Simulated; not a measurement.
Computed with an electronic-structure code on PBE0-D4/def2-TZVP structures; ΔE is electronic, products minus reactants. CCSD(T)/CBS is the MP2 limit (def2-TZVPP, def2-QZVPP) plus CCSD(T) − MP2 in def2-TZVPP, frozen cores. DFT in def2-TZVPP. One conformer a species, not always the lowest.

`[SiH3]CC=S` → `CC1[SiH2]S1`  (isomerisation)

`[SiH3]CC=S`:

Cartesian coordinates in Å:
```
Si -0.727 -0.660 -0.891
C 0.014 0.781 0.105
C 0.887 0.243 1.160
S 2.490 0.072 1.077
H 0.363 -1.376 -1.597
H -1.702 -0.112 -1.869
H -1.426 -1.592 0.030
H -0.830 1.336 0.527
H 0.569 1.410 -0.595
H 0.362 -0.102 2.055
```

`CC1[SiH2]S1`:

```xyz
10

C    -0.802   -0.983    0.558
C     0.358   -0.025    0.468
Si    0.555    1.197   -0.899
S     1.731   -0.515   -0.710
H    -1.198   -1.223   -0.430
H    -1.608   -0.541    1.152
H    -0.506   -1.920    1.037
H     0.777    0.257    1.432
H     1.167    2.520   -0.643
H    -0.474    1.233   -1.964
```

| level | ΔE (kcal/mol) | difference from CCSD(T)/CBS |
| --- | --- | --- |
| revPBE-D4 | -17.0 | -0.4 |
| BHLYP-D4 | -15.2 | 1.4 |
| ωB97X-V | -18.0 | -1.4 |
| B2PLYP | -14.6 | 2.0 |
| r2SCAN | -18.0 | -1.4 |
| r2SCANh | -18.6 | -2.0 |
| HF/def2-SVP | -11.9 | 4.7 |
| MP2/def2-QZVPP | -18.6 | -2.0 |
| SCS-MP2/def2-QZVPP | -16.5 | 0.1 |
| MP2/CBS(def2) | -19.3 | -2.7 |
| CCSD(T)/CBS | -16.6 | 0 |

Largest T1 diagnostic among the species: 0.016.

From BLYP to BHLYP (50 % exact exchange), in def2-TZVPP and without D4, ΔE moves by −3.3 kcal/mol. Leaving LDA and LC-ωPBE aside and taking each functional with its dispersion term where it has one, the values, not all of them listed here, spread over 7.8 kcal/mol, from PBE-QIDH to BLYP-D4. LDA lies −3.0 kcal/mol from PBE without D4.

CCSD(T)/CBS has its own doubt, a few kJ/mol and more with outer-core shells, so smaller differences from it don't rank the levels.

Wall-clock times of runs on species here (10 atoms): revPBE-D4/def2-TZVPP single point (2 runs), 3.1 to 3.2 s each; CCSD(T)/def2-SVP single point (2 runs), 3.6 to 4.3 s each; LC-wPBE/def2-TZVPP single point (2 runs), 3.8 to 4.1 s each; wB97X-V/def2-TZVPP single point (2 runs), 12 to 13 s each; PBE0-D4/def2-TZVP relaxation (2 runs), 35 to 56 s each; PBE0-D4/def2-TZVP vibrational analysis (2 runs), 3.2 to 3.3 min each. They ran on 2 threads of Arm Neoverse V1. The hosts were shared with other jobs. The program was a development build.
